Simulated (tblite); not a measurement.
Species: C5H11N2PSi.
Geometry (GFN2-xTB, Å), atoms numbered from 1 in this order:
```
atom  x, y, z in Å
C1    -1.3330    0.8699   -0.9313
C2    -0.4232   -0.3443   -0.8739
C3    -1.0504   -1.6201   -0.2509
C4    -2.4496   -1.5691    0.0531
N5    -3.5631   -1.5222    0.3099
C6    -0.0960   -1.3921    0.9374
N7     0.5621   -0.3305    0.2021
Si8    1.6214    0.8861    0.7642
P9     2.1876    2.0290   -1.0768
H10   -2.1329    0.7078   -1.6507
H11   -1.7730    1.0602    0.0454
H12   -0.7547    1.7408   -1.2334
H13    0.0399   -0.5102   -1.8541
H14   -0.8355   -2.5299   -0.8147
H15   -0.5971   -1.0562    1.8511
H16    0.5621   -2.2287    1.1820
H17    1.0511    1.8594    1.7139
H18    2.7139    0.1644    1.4278
H19    3.2061    2.7219   -0.4548
H20    3.0590    1.0745   -1.5662
```

Computed with GFN2-xTB (tblite): harmonic, unscaled wavenumbers at the GFN2-xTB geometry, gas phase. Errors from tens to a few hundred cm⁻¹ against measured bands are possible. Modes of hydrogen on phosphorus and silicon can be 10 to 20 % off. One conformer, not necessarily the lowest.

Harmonic wavenumbers (cm⁻¹): 36.1, 49.3, 81.1, 85.5, 114.0, 154.6, 206.5, 217.5, 248.9, 327.9, 419.9, 443.2, 451.5, 496.1, 543.3, 560.0, 611.9, 662.4, 695.3, 729.5, 777.8, 812.2, 833.0, 935.8, 995.5, 1017.4, 1057.4, 1089.9, 1101.4, 1120.6, 1147.5, 1156.3, 1180.2, 1216.3, 1221.2, 1278.1, 1300.7, 1312.0, 1400.5, 1476.3, 1480.6, 1487.4, 2139.6, 2204.8, 2319.6, 2404.1, 2407.4, 2894.6, 2911.8, 2955.5, 2967.6, 3028.6, 3035.0, 3037.2.

A = 2721, B = 616.8, C = 552.3 MHz; mass 158.043 u (most abundant isotopes); point group C1, symmetry number 1.

Zero-point energy?

½Σν̃ = 32419 cm⁻¹ = 387.82 kJ/mol.

What is S at 298.15 K and 1 bar for an ideal gas of classical rigid rotors and harmonic oscillators?

Translation 172.00, rotation 126.48, vibration 158.82: S = 457.3 J/(mol K).

And Cp and H(298.15 K) − H(0)?

Cp = 184.37 J/(mol K), of which vibrations give 151.11 (their classical limit is 54 R = 449.0); H(298.15 K) − H(0) = 33.71 kJ/mol without the zero-point energy, 23.79 from vibrations.

How do the functions run with temperature in this model?

```json
{"T (K)": "100", "S (J/(mol K))": "315.5", "Cp (J/(mol K))": "92.1", "H − H(0) (kJ/mol)": "6.36", "G − H(0) (kJ/mol)": "-25.19", "ln q(vib)": "2.77"}
{"T (K)": "200", "S (J/(mol K))": "393.5", "Cp (J/(mol K))": "138.3", "H − H(0) (kJ/mol)": "17.87", "G − H(0) (kJ/mol)": "-60.83", "ln q(vib)": "6.28"}
{"T (K)": "300", "S (J/(mol K))": "458.4", "Cp (J/(mol K))": "185.2", "H − H(0) (kJ/mol)": "34.05", "G − H(0) (kJ/mol)": "-103.48", "ln q(vib)": "9.56"}
{"T (K)": "500", "S (J/(mol K))": "572.8", "Cp (J/(mol K))": "264.9", "H − H(0) (kJ/mol)": "79.51", "G − H(0) (kJ/mol)": "-206.90", "ln q(vib)": "15.80"}
{"T (K)": "800", "S (J/(mol K))": "715.3", "Cp (J/(mol K))": "340.8", "H − H(0) (kJ/mol)": "171.38", "G − H(0) (kJ/mol)": "-400.90", "ln q(vib)": "24.42"}
{"T (K)": "1000", "S (J/(mol K))": "795.1", "Cp (J/(mol K))": "373.4", "H − H(0) (kJ/mol)": "242.97", "G − H(0) (kJ/mol)": "-552.11", "ln q(vib)": "29.67"}
```

q(vib) and H(0) count from the zero-point level.

Which modes carry the vibrational entropy at 298.15 K?

36.1 cm⁻¹: 22.85; 49.3 cm⁻¹: 20.27; 81.1 cm⁻¹: 16.17; 85.5 cm⁻¹: 15.73; 114.0 cm⁻¹: 13.39; 154.6 cm⁻¹: 10.94 J/(mol K); the other 48 give 59.47 together.

What must be added to the electronic energy to get the Gibbs energy at 298.15 K and 1 bar?

ZPE + [H(298.15 K) − H(0)] − T·S = 387.82 + 33.71 − 136.34 = 285.19 kJ/mol.

Hindered rotation and anharmonicity are outside this model. Other conformers, if any are populated, would add a mixing term that is left out. The structure is chiral; the term R ln 2 for an equal mix with its mirror image is left out.

Cost: the GFN2-xTB harmonic vibrations run behind this (20 atoms in its input) took 1.7 s of wall time on one thread of Arm Neoverse N1. The host was shared with other jobs, which can slow a run.
